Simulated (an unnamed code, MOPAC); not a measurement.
Species: BaF (charge +1, singlet). SMILES: [F][Ba+]
Structure (B3LYP-D3(BJ)/def2-TZVP (unnamed code) minimum search):
```xyz
2

Ba     0.0000     0.0000    -0.2900
F      0.0000     0.0000     1.8044
```
Charge +1, spin multiplicity 1.

Unscaled harmonic wavenumbers (cm⁻¹) in rising order, each level at its own minimum reached from this structure; the order of modes can differ between levels, and a negative number is imaginary. B3LYP-D3(BJ)/def2-TZVP (unnamed code): 533.

AM1 (MOPAC): 576. Zero-point energy 0.8 against 0.8 kcal/mol.

PM6 (MOPAC): 376. Zero-point energy 0.5 against 0.8 kcal/mol.

HF/6-31G* with LANL2DZ past Ar (unnamed code): 503. Zero-point energy 0.7 against 0.8 kcal/mol.
